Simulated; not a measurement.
Results of a calculation; reference values are marked as such.
Species: Lr73+. Configuration: [Ar] 3d10 4s2. Code: a radial shooting solver on a logarithmic mesh with Libxc functionals. Model: Dirac Kohn-Sham, PBE, spin-unpolarised, spherical densities, point nucleus.

Radial electron density D(r) = 4 pi r^2 rho(r):

```
   r/bohr * D(r) (the largest magnitude, 198, reaches the edge; | marks zero)
0.0006953 |       *
0.0007777 |        *
0.0008769 |          *
0.0009808 |           *
 0.001106 |             *
 0.001237 |               *
 0.001395 |                 *
 0.001572 |                   *
 0.001759 |                     *
 0.001983 |                        *
 0.002218 |                           *
 0.002501 |                              *
 0.002797 |                                *
 0.003154 |                                   *
 0.003528 |                                      *
 0.003977 |                                        *
 0.004485 |                                           *
 0.005016 |                                            *
 0.005656 |                                              *
 0.006326 |                                               *
 0.007132 |                                               *
 0.007978 |                                              *
 0.008995 |                                             *
  0.01006 |                                           *
  0.01134 |                                          *
  0.01279 |                                        *
  0.01431 |                                       *
  0.01613 |                                       *
  0.01804 |                                        *
  0.02034 |                                          *
  0.02275 |                                             *
  0.02565 |                                                *
  0.02869 |                                                   *
  0.03235 |                                                      *
  0.03648 |                                                      *
   0.0408 |                                                    *
    0.046 |                                                 *
  0.05145 |                                             *
  0.05801 |                                          *
  0.06489 |                                        *
  0.07316 |                                         *
  0.08183 |                                            *
  0.09226 |                                               *
    0.104 |                                                *
   0.1164 |                                             *
   0.1312 |                                       *
   0.1467 |                               *
   0.1654 |                      *
   0.1851 |               *
   0.2086 |         *
   0.2334 |      *
   0.2631 |   *
   0.2967 |  *
   0.3318 |*
   0.3741 |*
   0.4185 *
   0.4718 *
   0.5278 *
    0.595 *
   0.6656 *
```

D(r) has 3 maxima, at r = 0.00680, 0.0353, 0.102 bohr, and minima at 0.0155, 0.0659 bohr, inside which lie 2.16, 10.84 electrons.

Timing: the run behind this took 0.07 s of wall time on one thread (processor not recorded).
